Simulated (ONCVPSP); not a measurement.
**How hard is this americium (Am) ONCV potential?**

ONCVPSP 4.0.1 input, shortened (lines: element, Z, core and valence counts, functional; n l f; lmax; l rc ep ncon nbas qcut; lloc lpopt rc5 dvloc0; l nproj debl; icmod fcfact rcfact), PBE, scalar-relativistic:

```
  Am 95.00   13    3        4      upf
    1    0    2.00
    2    0    2.00
    2    1    6.00
    3    0    2.00
    3    1    6.00
    3    2   10.00
    4    0    2.00
    4    1    6.00
    4    2   10.00
    4    3   14.00
    5    0    2.00
    5    1    6.00
    5    2   10.00
    5    3    6.00
    6    0    2.00
    6    1    6.00
    3
    0    2.20    0.00    5   10    6.30
    1    1.95    0.00    5   10    3.50
    2    1.75    0.38    3    8    5.20
    3    1.60    0.00    4    9   11.70
    3    5    1.60    0.00
    0    1    3.10
    1    2    3.20
    2    2    0.80
    3    0    1.30
    3    2.25    1.55
```

In the d channel the program set the typed energies aside and used 0.050, 0.850 Ha.

Task: For each optimised wave give the share of its norm inside rc, the residual kinetic energy above qcut (Ha) and the cutoffs (Ha) for errors of 10, 1, 0.1 and 0.01 mHa per electron.

Result:

| wave | norm inside rc | residual KE | 10 mHa | 1 mHa | 0.1 mHa | 0.01 mHa |
| --- | --- | --- | --- | --- | --- | --- |
| 6s | 0.958 | 2.6e-06 | 11.2 | 14.3 | 16.6 | 19.0 |
| 6p | 0.722 | 1.4e-02 | 8.1 | 73.9 | 88.5 | 96.8 |
| p projector 2 | 0.044 | 9.2e-03 | 6.0 | 19.5 | 56.7 | 93.4 |
| d projector 1 | 0.088 | 9.7e-05 | 4.5 | 8.7 | 13.7 | 39.9 |
| d projector 2 | 0.067 | 3.3e-04 | 5.0 | 9.3 | 54.9 | 127.5 |
| 5f | 0.786 | 1.3e-07 | 41.4 | 49.3 | 55.8 | 60.7 |

The occupied waves need 74 Ha and 89 Ha for 1 and 0.1 mHa. Note: ghosts flagged at negative energy: s at -296.7 eV, p at -1.68 eV; GHOST(+) flagged for d at 64.4 eV. A true bound ghost makes a file unfit for plane-wave use. 3 of 4 tests not solved or not reliable.

Cost: the ONCVPSP run behind this took 6.8 s of wall time on one thread (processor not recorded).
